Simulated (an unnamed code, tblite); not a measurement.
Forces on Al(NH2tBu)Et3 (C₁₀H₂₆AlN) at its PBE-D4/def2-SVP geometry. The state is a singlet with charge 0.

The xTB rows come from tblite.

GFN1-xTB (tblite), largest force 0.84 eV/Å:

```xyz
38
positions Å, forces eV/Å
Al    0.419    0.693    0.400    0.043    0.160    0.104
N    -0.439   -0.246   -1.274   -0.245   -0.230   -0.567
C    -0.718   -1.718   -1.423    0.041    0.490   -0.019
C    -1.055   -2.018   -2.894   -0.096   -0.070   -0.502
C     0.538   -2.486   -0.991    0.277   -0.261   -0.003
C    -1.910   -2.065   -0.522   -0.379   -0.146    0.085
H    -1.306    0.282   -1.468    0.489   -0.549    0.038
H     0.214    0.040   -2.023   -0.430   -0.337    0.376
H    -1.943   -1.442   -3.229    0.509   -0.253    0.258
H    -1.279   -3.094   -3.033    0.122    0.532    0.154
H    -0.204   -1.765   -3.561   -0.441   -0.076    0.438
H     1.419   -2.193   -1.597   -0.501   -0.087    0.250
H     0.775   -2.291    0.073   -0.183   -0.053   -0.472
H     0.382   -3.575   -1.119    0.049    0.548    0.073
H    -1.692   -1.834    0.538   -0.052   -0.122   -0.553
H    -2.817   -1.500   -0.822    0.541   -0.247    0.121
H    -2.144   -3.145   -0.604    0.153    0.519    0.048
C    -0.356   -0.117    2.063   -0.307   -0.430    0.253
C     0.091    0.655    3.321    0.165    0.293    0.554
H    -0.070   -1.190    2.171   -0.114    0.395    0.138
H    -1.470   -0.113    2.011    0.375    0.006    0.185
H    -0.340    0.252    4.265    0.111    0.060   -0.534
H     1.195    0.638    3.445   -0.475   -0.064   -0.140
H    -0.203    1.726    3.270    0.077   -0.486   -0.065
C    -0.281    2.532   -0.010    0.230    0.486   -0.116
C    -1.811    2.678    0.030   -0.837    0.065   -0.071
H     0.113    2.893   -0.990   -0.309   -0.044    0.276
H     0.169    3.230    0.735   -0.294   -0.091   -0.233
H    -2.173    3.709   -0.182    0.366   -0.388    0.117
H    -2.326    2.022   -0.714    0.406    0.292    0.324
H    -2.224    2.390    1.021    0.282    0.156   -0.394
C     2.381    0.440    0.053    0.389   -0.264   -0.360
C     3.269    1.460    0.789    0.412    0.415    0.356
H     2.581    0.513   -1.045    0.067    0.011    0.404
H     2.698   -0.592    0.329    0.055    0.389   -0.043
H     4.356    1.338    0.579   -0.536   -0.083   -0.021
H     3.007    2.506    0.516    0.052   -0.482    0.036
H     3.151    1.387    1.892   -0.013   -0.052   -0.494
```

GFN2-xTB (tblite), largest force 0.83 eV/Å:

```
Al 0.037 0.038 0.120
N -0.210 -0.439 -0.461
C 0.095 0.501 0.093
C -0.096 -0.138 -0.445
C 0.293 -0.236 0.063
C -0.348 -0.162 0.145
H 0.415 -0.299 0.189
H -0.232 -0.148 0.413
H 0.536 -0.332 0.230
H 0.133 0.651 0.110
H -0.503 -0.137 0.439
H -0.596 -0.123 0.339
H -0.229 0.006 -0.637
H 0.068 0.633 0.068
H -0.038 -0.092 -0.713
H 0.598 -0.322 0.158
H 0.151 0.621 0.051
C -0.161 -0.239 0.072
C 0.158 0.294 0.510
H -0.151 0.415 0.212
H 0.417 -0.002 0.251
H 0.156 0.108 -0.571
H -0.664 -0.066 -0.212
H 0.132 -0.679 -0.116
C 0.119 0.243 -0.108
C -0.818 0.102 -0.022
H -0.306 0.026 0.333
H -0.326 -0.193 -0.347
H 0.346 -0.480 0.137
H 0.437 0.369 0.404
H 0.405 0.178 -0.566
C 0.148 -0.194 -0.218
C 0.376 0.392 0.323
H 0.151 0.014 0.432
H 0.093 0.467 -0.072
H -0.604 -0.043 0.018
H 0.048 -0.680 0.076
H -0.031 -0.054 -0.699
```

PBE-D4/def2-TZVP (unnamed code), largest force 0.33 eV/Å:

```
Al -0.012 0.014 -0.017
N -0.008 0.214 -0.138
C -0.037 -0.096 -0.046
C -0.044 -0.063 -0.190
C 0.149 -0.075 0.061
C -0.141 -0.034 0.109
H 0.171 -0.143 0.065
H -0.118 -0.091 0.163
H 0.235 -0.146 0.099
H 0.056 0.271 0.042
H -0.219 -0.060 0.185
H -0.231 -0.072 0.152
H -0.066 -0.048 -0.282
H 0.025 0.283 0.028
H -0.045 -0.055 -0.281
H 0.240 -0.146 0.070
H 0.066 0.279 0.012
C -0.169 -0.227 -0.004
C 0.104 0.171 0.243
H -0.072 0.275 -0.012
H 0.282 0.003 0.031
H 0.098 0.086 -0.262
H -0.298 -0.003 -0.049
H 0.077 -0.294 -0.002
C 0.196 0.220 -0.029
C -0.326 0.002 0.020
H -0.120 -0.092 0.239
H -0.131 -0.166 -0.192
H 0.117 -0.261 0.051
H 0.151 0.179 0.193
H 0.131 0.075 -0.271
C 0.086 -0.210 -0.162
C 0.172 0.219 0.160
H -0.039 -0.007 0.266
H -0.069 0.260 -0.060
H -0.285 0.013 0.038
H 0.056 -0.282 0.062
H 0.018 0.007 -0.294
```

Wall-clock with 38 atoms in the input: PBE-D4/def2-TZVP single point in the unnamed code, 10 s on 4 threads, on Intel Xeon 6975P-C. Time covers all that its run computed. The hosts were shared with other jobs. The unnamed code was a development build.
